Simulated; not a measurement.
Coulomb parameter of the 5f shell of the berkelium ion Bk+ in the model configuration [Rn] 5f9 7s1, as a second difference U = [E(n + 0.5) + E(n - 0.5) - 2 E(n)] / (0.5)^2 with all orbitals relaxed. "Bare": the charge of the atom changes with n. "Screened": the 7s shell takes up the change at fixed total charge, which measures U(5f,5f) + U(7s,7s) - 2 U(5f,7s). All-electron calculation, Dirac Kohn-Sham, BLYP, spin-unpolarised, spherical densities, finite nucleus; open shells are shared between the two j in proportion to 2j + 1; Fermi nuclear charge, rms radius 5.82 fm (estimated from 0.836 A^(1/3) + 0.57 fm). Program: a radial shooting solver on a logarithmic mesh with Libxc functionals.

case,configuration,E - E(n) (eV)
start,[Rn] 5f9 7s1,0.000
bare +0.5,[Rn] 5f9.5 7s1,-3.469
bare -0.5,[Rn] 5f8.5 7s1,6.418
screened +0.5,[Rn] 5f9.5 7s0.5,0.185
screened -0.5,[Rn] 5f8.5 7s1.5,0.694

U(bare) = 11.799 eV, U(screened by 7s) = 3.515 eV.

Run times: 5 timed runs behind this took 0.21 to 0.22 s of wall time each (median 0.21 s), on one thread (processor not recorded).
